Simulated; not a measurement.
Question: These are the eigenvalues of the occupied orbitals of an atom or ion with whole-number occupations (hartree). All-electron calculation, scalar-relativistic Kohn-Sham, PBE, spin-polarised, spherical densities, finite nucleus; Fermi nuclear charge, rms radius of each element as measured or else 0.836 A^(1/3) + 0.57 fm. Program: a radial shooting solver on a logarithmic mesh with Libxc functionals.

| orbital | eigenvalue |
|---|---|
| 1s up | -5572.332 |
| 1s down | -5572.329 |
| 2s up | -1237.412 |
| 2s down | -1237.213 |
| 2p up | -1029.113 |
| 2p down | -1028.932 |
| 3s up | -453.4484 |
| 3s down | -453.1796 |
| 3p up | -395.6539 |
| 3p down | -395.4002 |
| 3d up | -355.4586 |
| 3d down | -355.1445 |

Which element is it, and in what charge state? The configuration may be excited. Open shells, if any, are filled with parallel spins first.

Answer: Z = 101, mendelevium, charge +74: Md74+ in [Ar] 3d9. The list shows which subshells hold electrons but not how many an open one holds; the 1s level, -5572.3 hartree, gives Z - s = 105.6 by -(Z - s)^2/2, which with screening and relativity narrows Z to a few neighbours, and the depths of the outer levels then fix element, charge and occupations together.

Run time: the calculation behind this took 0.14 s on one thread (processor not recorded).
